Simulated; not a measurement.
The numbers below are computed, except where a source is named.
Bk IV, configuration [Rn] 5f8 (the NIST ground configuration).

Code: a radial shooting solver on a logarithmic mesh with Libxc functionals. Model: scalar-relativistic Kohn-Sham, LDA (Slater exchange, Perdew-Wang correlation), spin-polarised, spherical densities, point nucleus; open shells are filled with parallel spins first (spin-orbit coupling, left out, can overturn this in heavy ions).

Energy parts (eV):
part                       energy
total                  -872407.16
kinetic                1053438.40
electron-nucleus      -2231638.24
Hartree                 319507.46
exchange-correlation    -13714.79

Orbitals (lengths in bohr, moments of r in powers of bohr):
1s down: occ. 1; eigenvalue (eV) -132304.3; <r^2> 0.0002240
1s up: occ. 1; eigenvalue (eV) -132304.3; <r^2> 0.0002240
2s up: occ. 1; eigenvalue (eV) -25275.38; <r^2> 0.003325
2s down: occ. 1; eigenvalue (eV) -25275.34; <r^2> 0.003325
2p up: occ. 3; eigenvalue (eV) -20563.78; <r^2> 0.003070
2p down: occ. 3; eigenvalue (eV) -20563.73; <r^2> 0.003070
3s up: occ. 1; eigenvalue (eV) -6509.927; <r^2> 0.02133
3s down: occ. 1; eigenvalue (eV) -6509.183; <r^2> 0.02133
3p up: occ. 3; eigenvalue (eV) -5219.880; <r^2> 0.02342
3p down: occ. 3; eigenvalue (eV) -5219.103; <r^2> 0.02342
3d up: occ. 5; eigenvalue (eV) -4197.438; <r^2> 0.01959
3d down: occ. 5; eigenvalue (eV) -4196.806; <r^2> 0.01959
4s up: occ. 1; eigenvalue (eV) -1729.600; <r^2> 0.09734
4s down: occ. 1; eigenvalue (eV) -1729.048; <r^2> 0.09734
4p up: occ. 3; eigenvalue (eV) -1309.527; <r^2> 0.1155
4p down: occ. 3; eigenvalue (eV) -1309.015; <r^2> 0.1155
4d up: occ. 5; eigenvalue (eV) -920.8560; <r^2> 0.1252
4d down: occ. 5; eigenvalue (eV) -920.2922; <r^2> 0.1251
4f up: occ. 7; eigenvalue (eV) -520.1419; <r^2> 0.1204
4f down: occ. 7; eigenvalue (eV) -519.3564; <r^2> 0.1203
5s up: occ. 1; eigenvalue (eV) -416.3700; <r^2> 0.4032
5s down: occ. 1; eigenvalue (eV) -413.9742; <r^2> 0.4017
5p up: occ. 3; eigenvalue (eV) -282.9830; <r^2> 0.5186
5p down: occ. 3; eigenvalue (eV) -280.0063; <r^2> 0.5164
5d up: occ. 5; eigenvalue (eV) -152.1225; <r^2> 0.7057
5d down: occ. 5; eigenvalue (eV) -148.6904; <r^2> 0.7035
6s up: occ. 1; eigenvalue (eV) -84.0631; <r^2> 1.906
6s down: occ. 1; eigenvalue (eV) -80.9867; <r^2> 1.939
6p up: occ. 3; eigenvalue (eV) -51.7832; <r^2> 2.918
6p down: occ. 3; eigenvalue (eV) -49.5285; <r^2> 3.013
5f up: occ. 7; eigenvalue (eV) -33.3863; <r^2> 1.595
5f down: occ. 1; eigenvalue (eV) -30.0761; <r^2> 1.688

The highest occupied level is 5f down at -30.076 eV. For comparison, the ionisation energy in NIST's Atomic Spectra Database is 36.0 eV (semi-empirical). In exact Kohn-Sham theory the highest level is minus the ionisation energy, but local and semilocal functionals leave it too shallow, through self-interaction and a potential that decays too fast; potentials with the right tail come closer.

Time and hardware: the calculation behind this took 0.34 s of wall time on one thread (processor not recorded).
